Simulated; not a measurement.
`B[SiH2]C=N` + NH₃ → `B[SiH2]N` + `C=N` at 400 K and 1 bar (ligand exchange at the Si–C bond).

Gas-phase electronic energies from the program, PBE0-D4/def2-TZVP geometries. CBS: MP2 limit from def2 TZ/QZ plus the TZ coupled-cluster correction, frozen cores. This one scheme is used for every species. Each species was taken in one conformer, which may not be the lowest.

```
     species  CCSD(T)/CBS energy (Eh)  H − E (kJ/mol)  S (J/(mol·K))
`B[SiH2]C=N`               -410.16185           208.7          361.4
         NH₃                -56.50880           104.2          203.1
  `B[SiH2]N`               -372.16627           192.0          334.3
       `C=N`                -94.52360           119.4          238.9
```

H − E and S are ideal-gas, rigid-rotor, harmonic terms from PBE0-D4/def2-TZVP, for one conformer and one mirror image of each species. 1 Eh = 2625.50 kJ/mol, R = 8.31446 J/(mol·K).

Question: By hand: ΔE, ΔH, ΔS and ΔG.

Answer: ΔE = (-372.16627) + (-94.52360) − (-410.16185) − (-56.50880) = -0.01922 Eh = -50.5 kJ/mol. Δ(H − E) = 192.0 + 119.4 − 208.7 − 104.2 = -1.5, so ΔH = -52.0 kJ/mol. ΔS = 334.3 + 238.9 − 361.4 − 203.1 = 8.7 J/(mol·K). ΔG = -52.0 − 400 × (8.7)/1000 = -55.5 kJ/mol.

Question: By hand: the equilibrium constant, and the temperature at which ΔG would vanish if ΔH and ΔS stayed fixed.

Answer: log₁₀ K = −ΔG/(RT ln 10) = 7.2. ΔH and −TΔS have one sign here, so there is no such temperature.

The number of gas molecules stays the same, so ΔS is small and ΔH decides. A doubt of 5 kJ/mol in ΔE shifts log₁₀ K by 0.7 here. Other conformers and mirror images would add mixing entropy, several J/(mol·K) or more a flexible species. These are equilibria of isolated gas molecules and say nothing of rates. Largest T1 diagnostic: 0.014 (customary marks: 0.02 for closed shells, 0.045 for open ones).

ΔS is within the doubt of such terms, so its sign, and with it that verdict, could turn.

Wall times of runs on species here (4 to 10 atoms): PBE0-D4/def2-TZVP relaxation (4 runs), 2.4 to 77 s each; PBE0-D4/def2-TZVP vibrational analysis (4 runs), 7.5 s to 2 min each. They ran on 2 threads of various AMD EPYC and Arm Neoverse processors (where recorded). Some hosts were shared with other jobs. The program was a development build.
